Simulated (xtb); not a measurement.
C3H9B, charge +3, doublet, geometry from GFN2-xTB of the parent state (a state made from the parent by changing its charge; the spin is typed, not shown lowest).

xtb was given this input:
```
$ xtb mol.xyz --gfn 2 --chrg 3 --uhf 1 --json

# file mol.xyz
13

B     -0.05647573     0.05517160    -0.05364308
C      1.51411882    -0.13791460    -0.22617234
H      2.02755724    -0.85500214     0.40558796
H      1.94104364     0.84853152    -0.03424725
H      1.65529476    -0.43161225    -1.26820282
C     -0.49203480    -0.76952308     1.23631151
H     -1.34235646    -1.37537941     0.91708171
H     -0.79808470    -0.01384345     1.96257438
H      0.23345189    -1.41985028     1.71348884
C     -0.97605379     0.86460885    -0.96549414
H     -1.85392301     1.28359200    -0.46707029
H     -1.36351003     0.23270689    -1.76988686
H     -0.49327601     1.71197205    -1.45898050
```

**Question.** Estimate the partial charges in atom order that GFN2-xTB (xtb) returns for this input.

**Answer.** B1 0.33, C2 -0.11, H3 0.32, H4 0.33, H5 0.34, C6 -0.11, H7 0.34, H8 0.33, H9 0.32, C10 -0.16, H11 0.37, H12 0.32, H13 0.37

**Question.** Estimate the total energy that GFN2-xTB returns for this input.

**Answer.** -10.046622 Ha
